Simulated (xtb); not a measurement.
xtb input (GFN2-xTB):

```bash
xtb mol.xyz --gfn 2 --sp --chrg -1 --uhf 5
```
mol.xyz:
```
3

Mo     0.00012306    -0.00274550    -0.04528548
H      1.38830734     0.05997238     0.95463428
H     -1.39347596     0.05533854     0.94735578
```

Output:

```
           -------------------------------------------------
          |                Calculation Setup                |
           -------------------------------------------------

           -------------------------------------------------
          |                 G F N 2 - x T B                 |
           -------------------------------------------------

        Reference                      10.1021/acs.jctc.8b01176
      * Hamiltonian:
        H0-scaling (s, p, d)           1.850000    2.230000    2.230000
        zeta-weighting                 0.500000
      * Dispersion:
        s8                             2.700000
        a1                             0.520000
        a2                             5.000000
        s9                             5.000000
      * Repulsion:
        kExp                           1.500000    1.000000
        rExp                           1.000000
      * Coulomb:
        alpha                          2.000000
        third order                    shell-resolved
        anisotropic                    true
        a3                             3.000000
        a5                             4.000000
        cn-shift                       1.200000
        cn-exp                         4.000000
        max-rad                        5.000000

          ...................................................
          :                      SETUP                      :
          :.................................................:
          :  # basis functions                  12          :
          :  # atomic orbitals                  11          :
          :  # shells                            5          :
          :  # electrons                         9          :
          :  max. iterations                   250          :
          :  Hamiltonian                  GFN2-xTB          :
          :  restarted?                      false          :
          :  GBSA solvation                  false          :
          :  PC potential                    false          :
          :  electronic temp.          300.0000000     K    :
          :  accuracy                    1.0000000          :
          :  -> integral cutoff          0.2500000E+02      :
          :  -> integral neglect         0.1000000E-07      :
          :  -> SCF convergence          0.1000000E-05 Eh   :
          :  -> wf. convergence          0.1000000E-03 e    :
          :  Broyden damping             0.4000000          :
          :  net charge                         -1          :
          :  unpaired electrons                  5          :
          ...................................................

 iter      E             dE          RMSdq      gap      omega  full diag
   1     -3.0761401 -0.307614E+01  0.264E+01    2.10       0.0  T
   2     -2.7006884  0.375452E+00  0.667E+01    0.07       1.0  T
   3     -3.0973150 -0.396627E+00  0.191E+01    1.37       1.0  T
   4     -3.1011834 -0.386841E-02  0.166E+01    1.65       1.0  T
   5     -3.1094621 -0.827879E-02  0.969E+00    1.30       1.0  T
   6     -3.1117236 -0.226146E-02  0.734E+00    0.94       1.0  T
   7     -3.1138853 -0.216173E-02  0.427E+00    0.50       1.0  T
   8     -2.3490192  0.764866E+00  0.915E+01    0.67       1.0  T
   9     -3.0986987 -0.749679E+00  0.171E+01    1.84       1.0  T
  10     -3.1029300 -0.423129E-02  0.145E+01    1.84       1.0  T
  11     -3.1059990 -0.306904E-02  0.123E+01    1.77       1.0  T
  12     -3.1095891 -0.359014E-02  0.923E+00    1.22       1.0  T
  13     -3.1110551 -0.146595E-02  0.782E+00    1.00       1.0  T
  14     -3.1131765 -0.212146E-02  0.529E+00    0.63       1.0  T
  15     -3.1142108 -0.103424E-02  0.353E+00    0.40       1.0  T
  16     -3.1146724 -0.461580E-03  0.247E+00    0.30       1.0  T
  17     -3.1151722 -0.499825E-03  0.737E-02    0.20       1.0  T
  18     -3.1148925  0.279650E-03  0.179E+00    0.25       1.0  T
  19     -3.1131406  0.175195E-02  0.469E+00    0.13       1.0  T
  20     -3.1140208 -0.880170E-03  0.383E+00    0.43       1.0  T
  21     -3.1148172 -0.796404E-03  0.195E+00    0.16       1.0  T
  22     -3.1148626 -0.453970E-04  0.188E+00    0.26       1.0  T
  23     -3.1147188  0.143745E-03  0.230E+00    0.28       1.0  T
  24     -3.1147429 -0.240923E-04  0.216E+00    0.16       1.0  T
  25     -3.1147157  0.271600E-04  0.231E+00    0.28       1.0  T
  26     -3.1146439  0.718523E-04  0.240E+00    0.16       1.0  T
  27     -3.1147256 -0.817403E-04  0.229E+00    0.28       1.0  T
  28     -3.1148957 -0.170036E-03  0.174E+00    0.16       1.0  T
  29     -3.1148930  0.268751E-05  0.179E+00    0.25       1.0  T
  30     -3.1150007 -0.107697E-03  0.137E+00    0.17       1.0  T
  31     -3.1150038 -0.308482E-05  0.139E+00    0.23       1.0  T
  32     -3.1150616 -0.577913E-04  0.110E+00    0.17       1.0  T
  33     -3.1150734 -0.118773E-04  0.106E+00    0.22       1.0  T
  34     -3.1151120 -0.385352E-04  0.819E-01    0.18       1.0  T
  35     -3.1151231 -0.111254E-04  0.748E-01    0.21       1.0  T
  36     -3.1151454 -0.223126E-04  0.551E-01    0.18       1.0  T
  37     -3.1151529 -0.751411E-05  0.473E-01    0.21       1.0  T
  38     -3.1151629 -0.100051E-04  0.333E-01    0.19       1.0  T
  39     -3.1151667 -0.375569E-05  0.265E-01    0.20       1.0  T
  40     -3.1151701 -0.342735E-05  0.178E-01    0.19       1.0  T
  41     -3.1151715 -0.135001E-05  0.130E-01    0.20       1.0  T
  42     -3.1151724 -0.890249E-06  0.835E-02    0.19       1.0  T
  43     -3.1151727 -0.348040E-06  0.559E-02    0.20       1.0  T
  44     -3.1151729 -0.176505E-06  0.342E-02    0.19       1.7  T
  45     -3.1151729 -0.693750E-07  0.200E-02    0.19       2.9  T
  46     -3.1151730 -0.287521E-07  0.900E-03    0.19       6.4  T
  47     -3.1151730 -0.688579E-08  0.219E-03    0.19      26.4  T
  48     -3.1151730 -0.430896E-09  0.129E-05    0.19    4472.9  T
  49     -3.1151730  0.532907E-14  0.153E-05    0.19    3770.3  T

   *** convergence criteria satisfied after 49 iterations ***

         #    Occupation            Energy/Eh            Energy/eV
      -------------------------------------------------------------
         1        2.0000           -0.1965878              -5.3494
         2        2.0000           -0.1794522              -4.8831
         3        1.0000           -0.1579389              -4.2977
         4        1.0000           -0.1382877              -3.7630
         5        1.0000           -0.1157391              -3.1494
         6        1.0000           -0.0991464              -2.6979
         7        0.9772           -0.0469963              -1.2788 (HOMO)
         8        0.0228           -0.0398538              -1.0845 (LUMO)
         9                          0.0282224               0.7680
        10                          0.6745333              18.3550
        11                          0.7794397              21.2096
      -------------------------------------------------------------
                  HL-Gap            0.0071425 Eh            0.1944 eV
             Fermi-level           -0.1060603 Eh           -2.8860 eV

 SCC (total)                   0 d,  0 h,  0 min,  0.002 sec
 SCC setup                      ...        0 min,  0.000 sec (  2.335%)
 Dispersion                     ...        0 min,  0.000 sec (  1.447%)
 classical contributions        ...        0 min,  0.000 sec (  0.494%)
 integral evaluation            ...        0 min,  0.000 sec (  5.845%)
 iterations                     ...        0 min,  0.002 sec ( 83.532%)
 molecular gradient             ...        0 min,  0.000 sec (  4.506%)
 printout                       ...        0 min,  0.000 sec (  1.633%)

         :::::::::::::::::::::::::::::::::::::::::::::::::::::
         ::                     SUMMARY                     ::
         :::::::::::::::::::::::::::::::::::::::::::::::::::::
         :: total energy              -3.110223495781 Eh    ::
         :: gradient norm              0.022854999498 Eh/a0 ::
         :: HOMO-LUMO gap              0.194357859916 eV    ::
         ::.................................................::
         :: SCC energy                -3.115172978774 Eh    ::
         :: -> isotropic ES            0.111001123961 Eh    ::
         :: -> anisotropic ES          0.005851214145 Eh    ::
         :: -> anisotropic XC          0.008646870778 Eh    ::
         :: -> dispersion             -0.003150505847 Eh    ::
         :: repulsion energy           0.004949482993 Eh    ::
         :: add. restraining           0.000000000000 Eh    ::
         :: total charge              -1.000000000000 e     ::
         :::::::::::::::::::::::::::::::::::::::::::::::::::::

           -------------------------------------------------
          |                Property Printout                |
           -------------------------------------------------

    * Orbital Energies and Occupations

         #    Occupation            Energy/Eh            Energy/eV
      -------------------------------------------------------------
         1        2.0000           -0.1965878              -5.3494
         2        2.0000           -0.1794522              -4.8831
         3        1.0000           -0.1579389              -4.2977
         4        1.0000           -0.1382877              -3.7630
         5        1.0000           -0.1157391              -3.1494
         6        1.0000           -0.0991464              -2.6979
         7        0.9772           -0.0469963              -1.2788 (HOMO)
         8        0.0228           -0.0398538              -1.0845 (LUMO)
         9                          0.0282224               0.7680
        10                          0.6745333              18.3550
        11                          0.7794397              21.2096
      -------------------------------------------------------------
                  HL-Gap            0.0071425 Eh            0.1944 eV
             Fermi-level           -0.1060603 Eh           -2.8860 eV

     #   Z          covCN         q      C6AA      α(0)
     1  42 Mo       1.891    -0.189   423.691    49.524
     2   1 H        0.945    -0.406    52.887    11.369
     3   1 H        0.945    -0.406    52.887    11.369

 Mol. C6AA /au·bohr⁶  :       1203.608133
 Mol. C8AA /au·bohr⁸  :      72549.391849
 Mol. α(0) /au        :         72.261225

Wiberg/Mayer (AO) data.
largest (>0.10) Wiberg bond orders for each atom

 ---------------------------------------------------------------------------
     #   Z sym  total        # sym  WBO       # sym  WBO       # sym  WBO
 ---------------------------------------------------------------------------
     1  42 Mo   1.658 --     2 H    0.829     3 H    0.829
     2   1 H    0.831 --     1 Mo   0.829
     3   1 H    0.831 --     1 Mo   0.829
 ---------------------------------------------------------------------------

Topologies differ in total number of bonds
Writing topology from bond orders to xtbtopo.mol

molecular dipole:
                 x           y           z       tot (Debye)
 q only:        0.004      -0.087      -1.442
   full:        0.005      -0.112      -1.840       4.685
molecular quadrupole (traceless):
                xx          xy          yy          xz          yz          zz
 q only:       -4.289      -0.013       4.103      -0.011      -0.238       0.186
  q+dip:       -4.347      -0.013       3.804      -0.012      -0.198       0.543
   full:       -5.190      -0.016       4.785      -0.014      -0.267       0.404

           -------------------------------------------------
          | TOTAL ENERGY               -3.110223495781 Eh   |
          | GRADIENT NORM               0.022854999498 Eh/α |
          | HOMO-LUMO GAP               0.194357859916 eV   |
           -------------------------------------------------
Note: The following floating-point exceptions are signalling: IEEE_UNDERFLOW_FLAG IEEE_DENORMAL
normal termination of xtb

------------------------------------------------------------------------
------------------------------------------------------------------------
 total:
 SCF:
```
